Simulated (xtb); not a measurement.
F$_{5}$Sb, singlet, at a GFN2-xTB geometry.

Here is a job for xtb.
```
$ xtb mol.xyz --gfn 2 --grad --json

# file mol.xyz
6

Sb    -0.00538098    -0.01804812    -0.00232090
F      1.27108124    -0.77244999     1.17556001
F     -1.28766979     0.72948715    -1.17818027
F      0.23534493     1.68191679     0.82082326
F      1.08319346    -0.49526191    -1.49023129
F     -1.32250323    -1.22629968     0.65862935
```

Q: What does this run give for the HOMO-LUMO gap, partial charges in atom order, dipole moment, total energy?

A: 
```
Item                                                                               Result
-----------------------------  ----------------------------------------------------------
HOMO-LUMO gap                                                                     6.34 eV
partial charges in atom order  Sb1 0.62, F2 -0.13, F3 -0.13, F4 -0.12, F5 -0.12, F6 -0.12
dipole moment                                                                      0.01 D
total energy                                                                -25.939167 Ha
```
